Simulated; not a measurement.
Reactions of `[AlH2][O]C[SiH2][SiH3]`.

Isolated molecules relaxed with PBE0-D4/def2-TZVP; ΔE leaves out vibrations. CCSD(T)/CBS is the MP2 limit (def2-TZVPP, def2-QZVPP) plus CCSD(T) − MP2 in def2-TZVPP, frozen cores. This one scheme is used for every species. Functionals use def2-TZVPP. For Br, Ge outer-core shells are correlated without core-valence functions, which leaves a few kJ/mol of doubt a bond. Scalar relativity is left out up to krypton. Each species was taken in one conformer, which may not be the lowest.

```tsv
reaction	ωB97X-V (kcal/mol)
`[AlH2][O]C[SiH2][SiH3]` → `C[O][AlH][SiH2][SiH3]`	-8.1
`[AlH2][O]C[SiH2][SiH3]` + `NCF` → `FCN[SiH2][SiH3]` + `C[O][AlH2]`	-12.8
`[AlH2][O]C[SiH2][SiH3]` + `[OH][GeH]([F])[SH]` → `[OH][GeH]([F])[S][SiH3]` + `[AlH2][O]C[SiH3]`	-14.0
`[AlH2][O]C[SiH2][SiH3]` → `[SiH3]C[O][AlH][SiH3]`	-1.3
`[AlH2][O]C[SiH2][SiH3]` + HBr → `[AlH2][Br]` + `OC[SiH2][SiH3]`	-6.4
`[AlH2][O]C[SiH2][SiH3]` + `OB1CC1` → `[AlH2][O]B1CC1` + `OC[SiH2][SiH3]`	-0.6
`[AlH2][O]C[SiH2][SiH3]` + NH₃ → `N[SiH2][SiH3]` + `C[O][AlH2]`	-13.2
`[AlH2][O]C[SiH2][SiH3]` + `CBN` → `CBN[SiH3]` + `[AlH2][O]C[SiH3]`	-8.0
`[AlH2][O]C[SiH2][SiH3]` + `O[SiH](Cl)Cl` → `[SiH3]O[SiH](Cl)Cl` + `[AlH2][O]C[SiH3]`	-23.9
```

**Question.** Give the CCSD(T)/CBS values in the same order. (An estimate is asked.)

**Answer.** The calculation gave: -8.5, -12.7, -14.7, -1.5, -6.8, -1.0, -12.7, -8.7, -24.5 kcal/mol.

Largest T1 diagnostic: 0.014, for `C[O][AlH][SiH2][SiH3]`.

Wall-clock times of runs on species here (2 to 14 atoms): PBE0-D4/def2-TZVPP single point (20 runs), 0.46 to 8.5 s each on 2 to 4 threads; CCSD(T)/def2-TZVPP single point (20 runs), 0.89 s to 18 min each on 2 to 4 threads, plus one NVIDIA H100 GPU for 2 of the runs. They ran on various AMD EPYC, Arm Neoverse and Intel Xeon processors (where recorded). Some hosts and some GPUs were shared, so the times are rough. The program was a development build.
